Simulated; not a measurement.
Consider the substitution at a C–B bond: `NCB(N)O` + `[NH2][AlH2]` → `NC[NH][AlH2]` + `NBO`.

Computed with an electronic-structure code on PBE0-D4/def2-TZVP structures; ΔE is electronic, products minus reactants. CCSD(T)/CBS adds triple-zeta CCSD(T) − MP2 to the extrapolated MP2 energy (def2 sets, frozen cores). This one scheme is used for every species. DFT in def2-TZVPP. B3LYP here is the variant with VWN-RPA as its local correlation; programs differ in this. One conformer a species, not always the lowest.

`NCB(N)O`:

```xyz
12

N     0.554   -1.607    0.513
C    -0.061   -0.704   -0.467
B    -0.213    0.743    0.177
N    -0.433    1.899   -0.589
O    -0.146    0.835    1.539
H     1.555   -1.459    0.551
H     0.411   -2.578    0.272
H    -1.074   -1.072   -0.668
H     0.450   -0.689   -1.441
H    -0.478    1.895   -1.591
H    -0.575    2.801   -0.170
H     0.009   -0.062    1.873
```

`[NH2][AlH2]`:

```xyz
6

N     0.077   -0.928   -0.113
Al   -0.068    0.820    0.100
H    -0.435   -1.471   -0.789
H     0.685   -1.525    0.425
H    -1.078    1.598   -0.840
H     0.819    1.506    1.217
```

`NC[NH][AlH2]`:

```xyz
11

N    -0.359    0.649   -1.699
C    -0.194   -0.437   -0.751
N     0.701   -0.054    0.307
Al    0.403   -0.045    2.052
H    -0.883    0.346   -2.511
H    -0.863    1.417   -1.271
H     0.199   -1.293   -1.317
H    -1.133   -0.773   -0.284
H     1.580    0.270   -0.073
H    -1.033   -0.498    2.547
H     1.583    0.417    3.000
```

`NBO`:

Z-matrix (Å, degrees):
```
N
B 1 1.397
H 1 1.003 2 122.7
H 1 1.006 2 122.6 3 -180.0
O 2 1.371 1 118.7 3 -180.0
H 2 1.202 1 119.9 3 -0.0
H 5 0.957 2 112.5 1 -180.0
```

| level | ΔE (kcal/mol) | difference from CCSD(T)/CBS |
| --- | --- | --- |
| r2SCAN-D4 | 14.9 | 0.1 |
| B3LYP-D4 | 13.8 | -1.0 |
| ωB97X-V | 14.2 | -0.6 |
| ωB97M-V | 15.0 | 0.2 |
| PBE | 14.1 | -0.7 |
| r2SCAN | 14.9 | 0.1 |
| B3LYP | 13.6 | -1.2 |
| MP2/def2-TZVPP | 14.6 | -0.2 |
| MP2/def2-QZVPP | 14.9 | 0.1 |
| CCSD/CBS(def2) | 14.7 | -0.1 |
| CCSD(T)/CBS | 14.8 | 0 |

Largest T1 diagnostic among the species: 0.012.

In def2-TZVPP, CCSD(T) changes the Hartree–Fock value by +2.0 kcal/mol (the triples alone add +0.0 kcal/mol) and MP2 changes it by +2.4 kcal/mol.

CCSD(T)/CBS has its own doubt, a few kJ/mol and more with outer-core shells, so smaller differences from it don't rank the levels.

Wall times of runs on species here (6 to 12 atoms): PBE0-D4/def2-TZVPP single point (4 runs), 1.5 to 4.1 s each on 2 to 4 threads; r2SCAN-D4/def2-TZVPP single point (4 runs), 2.6 to 7 s each on 2 to 4 threads; wB97X-V/def2-TZVPP single point (4 runs), 3.9 to 11 s each on 2 to 4 threads; PBE0-D4/def2-TZVP relaxation (4 runs), 10 to 34 s each on 2 to 4 threads; CCSD(T)/def2-QZVPP single point (2 runs), 6.5 to 77 s each on 2 threads, plus one NVIDIA H100 GPU for one of the runs; CCSD(T)/def2-TZVPP single point (4 runs), 8 s to 8.6 min each on 2 to 4 threads. The processor was Arm Neoverse V1 (where recorded). Some hosts and some GPUs were shared, so the times are rough. The program was a development build.
